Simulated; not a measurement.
`C[NH][Al]([NH2])[OH]` + CH₄ → `[CH3][Al]([NH2])[OH]` + CH₃NH₂  (formal exchange of groups at the Al–N bond)

Gas-phase electronic energies from the program, PBE0-D4/def2-TZVP geometries. CCSD(T)/CBS is the MP2 limit (def2-TZVPP, def2-QZVPP) plus CCSD(T) − MP2 in def2-TZVPP, frozen cores. This one scheme is used for every species. DFT in def2-TZVPP. Each species was taken in one conformer, which may not be the lowest.

`C[NH][Al]([NH2])[OH]`:

Z-matrix (Å, degrees):
```
C
N 1 1.446
H 1 1.093 2 110.1
H 1 1.097 2 112.6 3 -119.0
H 1 1.097 2 112.7 3 119.0
Al 2 1.770 1 128.0 3 -0.3
H 2 1.008 1 111.8 3 179.8
O 6 1.698 2 122.1 1 179.8
N 6 1.763 2 121.2 1 -0.2
H 8 0.954 6 124.7 2 -0.5
H 9 1.005 6 126.3 2 -0.4
H 9 1.006 6 123.3 2 179.8
```

CH₄:

```xyz
5

C     0.000    0.000    0.000
H     0.972   -0.067    0.487
H    -0.221    1.042   -0.229
H    -0.767   -0.396    0.664
H     0.016   -0.579   -0.923
```

`[CH3][Al]([NH2])[OH]`:

Z-matrix (Å, degrees):
```
C
Al 1 1.941
H 1 1.094 2 111.0
H 1 1.094 2 110.9 3 -118.4
H 1 1.093 2 112.4 3 120.9
N 2 1.771 1 121.8 3 -125.2
O 2 1.701 1 118.1 3 54.9
H 6 1.007 2 123.8 1 0.2
H 6 1.006 2 126.3 1 -179.7
H 7 0.955 2 124.7 1 179.5
```

CH₃NH₂:

Z-matrix (Å, degrees):
```
C
N 1 1.453
H 1 1.092 2 109.4
H 1 1.100 2 115.4 3 -121.6
H 1 1.092 2 109.4 3 116.8
H 2 1.012 1 110.6 3 62.6
H 2 1.012 1 110.6 3 -179.3
```

Is it downhill or uphill in electronic energy at CCSD(T)/CBS, and by how much? (Estimate.)

Computed: Uphill: ΔE = +19.9 kcal/mol.

What do these levels give: ωB97X-V, ωB97M-V, PBE, PBE0, SCS-MP2/def2-TZVPP, CCSD/CBS(def2)? (An estimate is asked.)

The calculation gave: ωB97X-V 19.4, ωB97M-V 19.1, PBE 17.4, PBE0 18.0, SCS-MP2/def2-TZVPP 20.8, CCSD/CBS(def2) 20.0 kcal/mol.

Largest T1 diagnostic among the species: 0.011.

The D4 term adds +1.0 kcal/mol with B3LYP and +0.6 kcal/mol with PBE0; it sums over pairs of atoms, weighted by their polarisabilities, and B3LYP, whose exchange is more repulsive, gets the larger term.

B3LYP here is the variant with VWN-RPA as its local correlation; programs differ in this.

Wall times of runs on species here (5 to 12 atoms): PBE0-D4/def2-TZVPP single point (4 runs), 0.25 to 4 s each on 2 to 4 threads; CCSD(T)/def2-QZVPP single point, 4.8 s on 2 threads; wB97X-V/def2-TZVPP single point (4 runs), 0.75 to 10 s each on 2 to 4 threads; PBE0-D4/def2-TZVP relaxation (4 runs), 0.85 to 76 s each on 2 to 4 threads; MP2/def2-QZVPP single point (3 runs), 4.9 to 35 s each on 2 to 4 threads; CCSD(T)/def2-TZVPP single point (4 runs), 0.55 s to 3.7 min each on 2 to 4 threads. The processor was Arm Neoverse V1 (where recorded). Some hosts were shared, and the program was a development build.
